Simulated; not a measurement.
Results of a calculation; reference values are marked as such.
Problem. Valence configurations of Cm (all share [Rn]). Level of theory: scalar-relativistic Kohn-Sham, r2SCAN, spin-polarised, spherical densities, finite nucleus; open shells are filled with parallel spins first (spin-orbit coupling, left out, can overturn this in heavy ions); meta-GGA in the generalised Kohn-Sham scheme; Fermi nuclear charge, rms radius 5.8153 fm (a radial shooting solver on a logarithmic mesh with Libxc functionals). Order these by energy: 5f6 6d1 7s2 7p1; 5f5.5 6d2.5 7s2; 5f6 6d2 7s2; 5f6 6d2 7s1.5 7p0.5; 5f7 6d1 7s1 7p1; 5f7 6d2 7s1; 5f7 6d1 7s1.5 7p0.5; 5f7 6d1 7s2.

Solution. From the lowest, in eV above it: 5f7 6d1 7s2 0.000; 5f7 6d2 7s1 0.758; 5f7 6d1 7s1.5 7p0.5 1.259; 5f7 6d1 7s1 7p1 2.002; 5f6 6d2 7s2 7.543; 5f6 6d2 7s1.5 7p0.5 8.856; 5f6 6d1 7s2 7p1 10.281; 5f5.5 6d2.5 7s2 12.299. NIST lists [Rn] 5f7 6d1 7s2 as the ground configuration; this level of theory agrees among the configurations tried. The energies are those of spherical high-spin densities, not of single terms. No valid solution was reached for [Rn] 5f9 6d1; [Rn] 5f8 6d1 7s1.

Run times: 10 timed runs behind this (2 unconverged or failed) lasted 0.32 to 3.6 s of wall time each (median 0.35 s), on one thread (processor not recorded).
